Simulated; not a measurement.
Values are calculated unless marked as measured or tabulated.
Rn4+, configuration [Xe] 4f14 5d9.75 6s2 6p2 7s0.25 (fractional occupations, a model configuration).

Code: a radial shooting solver on a logarithmic mesh with Libxc functionals. Model: Dirac Kohn-Sham, LDA (Slater exchange, Perdew-Wang correlation), spin-unpolarised, spherical densities, point nucleus; open shells fill j = l - 1/2 first.

Energy parts (hartree):
part                       energy
total                 -23604.9021
kinetic                28014.6269
electron-nucleus      -60063.7719
Hartree                 8854.6603
exchange-correlation    -410.4174

Orbitals (lengths in bohr, moments of r in powers of bohr; <r^-3> diverges for s and p1/2; r(90%) holds 90 % of the orbital's charge):
orbital  occ.  eigenvalue (hartree)       <r^4>  <r^-3>      <r>  r(90%)
1s1/2       2             -3617.116   2.784e-07       -  0.01504  0.0277
2s1/2       2             -659.4457  0.00003907       -  0.06252  0.0984
2p1/2       2             -634.5628  0.00002277       -  0.05104  0.0857
2p3/2       4             -533.5436  0.00003894   27690  0.06047  0.0982
3s1/2       2             -162.9582    0.001401       -   0.1626   0.240
3p1/2       2             -151.6777    0.001203       -   0.1533   0.231
3p3/2       4             -128.8325    0.001782    6667   0.1704   0.255
3d3/2       4             -110.5166    0.001150    1178   0.1475   0.229
3d5/2       6             -105.7320    0.001291   940.2   0.1527   0.236
4s1/2       2             -40.09320     0.02973       -   0.3566   0.511
4p1/2       2             -35.12838     0.03087       -   0.3564   0.517
4p3/2       4             -29.37544     0.04468    1689   0.3918   0.567
4d3/2       4             -21.34107     0.04936   274.9   0.3925   0.584
4d5/2       6             -20.26943     0.05491   213.9   0.4036   0.599
4f5/2       6              -9.76925     0.06994   49.71   0.4042   0.635
4f7/2       8              -9.51013     0.07387   46.89   0.4100   0.643
5s1/2       2              -9.05335      0.6179       -   0.7679    1.09
5p1/2       2              -7.24689      0.7859       -   0.8090    1.16
5p3/2       4              -6.02822       1.167   354.7   0.8928    1.28
5d3/2       4              -3.43266       2.414   43.81    1.045    1.54
5d5/2    5.75              -3.26519       2.732   33.53    1.078    1.59
6s1/2       2              -2.31506       15.92       -    1.736    2.46
6p1/2       2              -1.82636       25.26       -    1.939    2.76
6p3/2       0              -1.62620       36.34   58.72    2.129    3.03
6d3/2       0              -1.02335       108.8   5.922    2.785    4.00
6d5/2       0              -1.00048       118.6   4.659    2.848    4.08
7s1/2    0.25              -0.96073       256.0       -    3.521    4.90
7p1/2       0              -0.80329       404.2       -    3.941    5.50
7p3/2       0              -0.74552       526.9   17.56    4.216    5.87

The highest occupied level is 7s1/2 at -26.143 eV. The configuration is held as typed, so some empty levels lie below it. Summed over all electrons, <r^2> = 43.93 bohr^2, which gives a Langevin (diamagnetic) susceptibility term of -34.8 x 10^-6 cm^3/mol.

Time and hardware: the calculation behind this took 0.27 s of wall time on one thread (processor not recorded).
